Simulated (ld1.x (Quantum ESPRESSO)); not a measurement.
# Logarithmic derivatives: Sn, ultrasoft

* Element: tin (Sn)
* Generator: ld1.x (Quantum ESPRESSO) 7.5
* Type: ultrasoft
* Functional: PBEsol
* Relativity: scalar-relativistic
* Frozen core: [Kr]
* Valence charge: 14
* Reference configuration: 4d10 5s2 5p2
* Partial waves: 5s (bound): rcut 1.45, rcutus 2.00 bohr; 5s channel at -0.5 Ry: rcut 1.45, rcutus 2.00 bohr; 5p (bound): rcut 1.55, rcutus 2.15 bohr; 5p channel at 2.05 Ry: rcut 1.55, rcutus 2.15 bohr; 4d (bound): rcut 1.10, rcutus 1.35 bohr; 4d channel at -1.55 Ry: rcut 1.10, rcutus 1.35 bohr
* Local potential: all-electron potential smoothed inside 1.95 bohr (lloc = -1)
* Core correction: a·sin(br)/r model core, default radius (core density twice the valence density)
* Augmentation charge: PSQ, radius 0.90 bohr

The phase is arctan(r·u′/u) with u = r·R(r), unwrapped; energies in Ry, scanned from -4 to 5 Ry. A pole is an energy at which the radial function vanishes at the test radius. The pseudo phase is shifted by a multiple of π to meet the all-electron one at the reference energy, and phase errors are pseudo minus all-electron; the curves can meet again beyond the range given. Levels narrower than the energy grid can be missing from the lists of poles.

Question: For each channel, where are the poles, and over which energies does the pseudopotential scatter like the atom?

Answer:

```csv
channel,radius (bohr),reference energy (Ry),"poles, all-electron","poles, pseudo",unbroken range about the reference energy with phases within 0.05 rad,phase error 1 Ry above the reference energy (rad)
s,2.35,-0.78,1.46,"1.37, 1.71",below 1.5,-0.000
p,2.35,-0.27,2.96,2.95,the whole range,-0.000
d,2.35,-1.90,-1.75,-1.75,the whole range,-0.000
```

Phases in the p channel:

```csv
E (Ry),all-electron,pseudo
-4.00,1.333,1.331
-3.52,1.312,1.310
-3.04,1.286,1.284
-2.56,1.250,1.249
-2.08,1.201,1.200
-1.60,1.124,1.123
-1.12,0.993,0.992
-0.64,0.724,0.724
-0.16,0.101,0.101
0.32,-0.725,-0.726
0.80,-1.146,-1.146
1.28,-1.334,-1.335
1.76,-1.437,-1.437
2.24,-1.503,-1.503
2.72,-1.551,-1.551
3.20,-1.589,-1.591
3.68,-1.623,-1.626
4.16,-1.655,-1.662
4.64,-1.688,-1.707
```

Timing: the run behind this took 0.84 s on one thread (processor not recorded).
